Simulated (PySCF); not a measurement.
```xyz
9

C     -1.0130    -0.6944     0.0179
C      0.0395     0.2511    -0.0367
C      1.3851    -0.1415     0.1510
N     -0.1810     1.5599    -0.2678
H     -2.0387    -0.3836    -0.1271
H     -0.8216    -1.7422     0.2043
H      1.6498    -1.1718     0.3413
H      2.1642     0.6042     0.1031
H     -1.1844     1.7183    -0.3860
```

Charge 0, multiplicity 3.

### Question
Give the Mulliken and meta-Löwdin atomic charges from B3LYP-D3(BJ)/def2-TZVP (PySCF 2.14.0).

### Answer

```csv
atom,Mulliken (e),meta-Löwdin (e)
C1,-0.27,-0.25
C2,0.11,0.12
C3,-0.24,-0.23
N4,-0.29,-0.36
H5,0.12,0.12
H6,0.12,0.12
H7,0.12,0.12
H8,0.13,0.14
H9,0.19,0.21
```
